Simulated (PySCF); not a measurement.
Identify the unknown among the candidates.

All candidates are C3H7FSi.

| technique | computed result |
| --- | --- |
| Dipole | 1.78 D [CAM-B3LYP/def2-SVPD] |
| UV, first state | lowest singlet excitation: 7.14 eV (174 nm, f = 0.005) [TDDFT CAM-B3LYP/def2-SVPD] |
| Polarisability | 57.8 au [CAM-B3LYP/def2-SVPD] |
| UV, strongest line | among the 8 lowest singlet transitions: S4 at 7.76 eV (160 nm, f = 0.085) [TDDFT CAM-B3LYP/def2-SVPD] |
| XPS | Si2p3/2 107.5, C1s 290.0 (×2), C1s 290.7, F1s 692.0, Si1s 1847.4 eV [ΔSCF SCAN, pcX-2 on the ionised atom, pcseg-1 elsewhere, spin-free X2C, 2p3/2 from a spin–orbit splitting computed afterwards within the 2p shell] |
| Rotational structure | rotational constants A, B, C: 7.661, 3.014, 2.584 GHz [GFN2-xTB] |
| Triplet | lowest triplet excitation (Tamm–Dancoff): 6.76 eV [TDA CAM-B3LYP/def2-SVPD] |

Gas-phase values; electronic properties from PySCF, density fitting. Levels stand in brackets. Geometry: GFN2-xTB, one conformer, isolated molecule.

Problem. Which candidate is it?
A. `F[C@H]1CC[SiH2]1`
B. `C=C[SiH2]CF`
C. `C=CC[SiH2]F`
D. `F[SiH]1CCC1`

Solution. D. It is `F[SiH]1CCC1`. Numbering: `[F:1][SiH:2]1[CH2:3][CH2:4][CH2:5]1`. Its formula, C3H7FSi, gives 1 degree of unsaturation: 1 ring and 0 π bonds in the structure found. The core levels belong to: Si2p3/2 107.5 eV, fluorine-bound silicon [Si2]; C1s 290.0 eV, sp3 carbon bound to silicon [C3/C5]; C1s 290.7 eV, four-membered-ring carbon [C4]; F1s 692.0 eV, silicon-bound fluorine [F1]; Si1s 1847.4 eV, fluorine-bound silicon [Si2]. The optimised geometry has point group Cs and is an asymmetric top.

The others, at the same levels:
- `C=C[SiH2]CF` fails: its computed lowest singlet excitation is 6.79 eV (183 nm, f = 0.010) (against 7.14 eV), lowest triplet excitation (Tamm–Dancoff) is 4.33 eV (against 6.76 eV) and strongest line among the 8 lowest singlet transitions is S2 at 7.22 eV (172 nm, f = 0.439) (against S4 at 7.76 eV).
- `C=CC[SiH2]F` fails: its computed core binding energies are Si2p3/2 107.8, C1s 290.1, C1s 290.6, C1s 290.8, F1s 692.1, Si1s 1847.6 eV, lowest singlet excitation is 6.58 eV (188 nm, f = 0.123) (against 7.14 eV) and lowest triplet excitation (Tamm–Dancoff) is 4.34 eV (against 6.76 eV).
- `F[C@H]1CC[SiH2]1` fails: its computed core binding energies are Si2p3/2 106.6, C1s 290.1, C1s 290.7, C1s 292.0, F1s 691.8, Si1s 1846.3 eV, lowest singlet excitation is 6.72 eV (184 nm, f = 0.030) (against 7.14 eV) and lowest triplet excitation (Tamm–Dancoff) is 6.08 eV (against 6.76 eV).

Each candidate is one conformer, not necessarily the lowest. Dipoles, sizes and rotational constants follow the conformer. The torsions of the flexible species, by atom-mapped SMILES:
- `[CH2:1]=[CH:2][SiH2:3][CH2:4][F:5]`: C1–C2–Si3–C4 133°, C2–Si3–C4–F5 60°
- `[CH2:1]=[CH:2][CH2:3][SiH2:4][F:5]`: C1–C2–C3–Si4 -108°, C2–C3–Si4–F5 -179°

Time and hardware: 7 timed runs behind this (inputs of 12 atoms) took 20 to 82 s of wall time each (median 37 s), on one thread of various Arm Neoverse and Intel Xeon processors. The hosts were shared, so the times are rough.
